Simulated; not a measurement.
Results of a calculation; reference values are marked as such.
Task: These are the eigenvalues of the occupied orbitals of an atom or ion with whole-number occupations (hartree). Code: a radial shooting solver on a logarithmic mesh with Libxc functionals. Model: scalar-relativistic Kohn-Sham, PW91, spin-polarised, spherical densities, finite nucleus; Fermi nuclear charge, rms radius of each element as measured or else 0.836 A^(1/3) + 0.57 fm.

| orbital | eigenvalue |
|---|---|
| 1s up | -5353.888 |
| 1s down | -5353.680 |
| 2s up | -1222.353 |
| 2s down | -1221.247 |
| 2p up | -1033.673 |
| 2p down | -1032.618 |
| 3s up | -469.4758 |
| 3s down | -467.6654 |
| 3p up | -416.1782 |
| 3p down | -414.4388 |
| 3d up | -380.7293 |

Which element is it, and in what charge state? The configuration may be excited. Open shells, if any, are filled with parallel spins first.

Result: Z = 99, einsteinium, charge +78: Es78+ in [Ne] 3s2 3p5 3d4. The list shows which subshells hold electrons but not how many an open one holds; the 1s level, -5353.9 hartree, gives Z - s = 103.5 by -(Z - s)^2/2, which with screening and relativity narrows Z to a few neighbours, and the depths of the outer levels then fix element, charge and occupations together.

The run behind this took 0.18 s of wall time on one thread (processor not recorded).
